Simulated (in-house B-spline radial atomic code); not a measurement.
A run on Fr that did not converge. Method: scalar-relativistic (X2C) SCAN, spin-polarised, spherical fractional occupations, Fermi nucleus of rms radius 5.6951 fm; computed with an all-electron radial atomic-structure program (B-spline basis).

Command:
```bash
python run_scf.py task.json out
```
Settings (nuclear radius in fm, mass in u):
```
Z                87
configuration    [Rn] 7s1
hamiltonian      x2c
method           scan,scan
spin_polarised   True
nucleus          fermi
rms_radius       5.6951
atomic_mass      223.01973
speed_of_light   137.035999084
```

First and last ten iterations of the last attempt (damped for 15 steps, keeping 80 % of the old Fock matrix, then DIIS):
```
 iter        energy (Eh)    residual
    1      -24266.252221    3.49e-01
    2      -24266.279494    3.07e-03
    3      -24266.279506    2.41e-03
    4      -24266.279513    1.91e-03
    5      -24266.279517    1.51e-03
    6      -24266.279520    1.20e-03
    7      -24266.279522    9.59e-04
    8      -24266.279523    7.65e-04
    9      -24266.279524    6.12e-04
   10      -24266.279524    4.90e-04
  111      -24206.291217    1.68e+00
  112      -24206.245102    1.68e+00
  113      -24185.948390    1.66e+00
  114      -24266.246884    1.24e-01
  115      -24266.270878    6.39e-02
  116      -24266.278609    8.99e-03
  117      -24266.279497    1.05e-03
  118      -24262.831755    1.31e-01
  119      -24262.838907    1.30e-01
  120      -24262.840350    1.30e-01
 not converged after 120 iterations
```

The smallest residual met was 1.8e-04; the threshold is about 9e-07. No energy from this run should be used. Cost of the run: 4.4 s on 1 thread of Intel(R) Xeon(R) Platinum 8375C CPU @ 2.90GHz, on a shared host.
